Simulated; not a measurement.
The niobium ion Nb+, configuration [Kr] 4d4. All-electron calculation, Dirac Kohn-Sham, PW91, spin-unpolarised, spherical densities, finite nucleus; open shells fill j = l - 1/2 first; Fermi nuclear charge, rms radius 4.324 fm. Program: a radial shooting solver on a logarithmic mesh with Libxc functionals.

Spin-orbit splittings of the eigenvalues, e(l+1/2) - e(l-1/2), with zeta = 2 splitting/(2l+1) and mean radii in bohr:

| shell | occ. | splitting (eV) | zeta (eV) | <r> j=l-1/2 | <r> j=l+1/2 |
|---|---|---|---|---|---|
| 2p | 6 | 95.83 | 63.89 | 0.1346 | 0.1391 |
| 3p | 6 | 15.52 | 10.35 | 0.4386 | 0.4491 |
| 3d | 10 | 2.889 | 1.156 | 0.4310 | 0.4345 |
| 4p | 6 | 2.095 | 1.397 | 1.283 | 1.315 |
| 4d | 4 | 0.1664 | 0.06658 | 2.052 | 2.076 |

Run time: the run behind this took 0.12 s (wall time) on one thread of Arm Neoverse V2. The host was shared with other jobs.
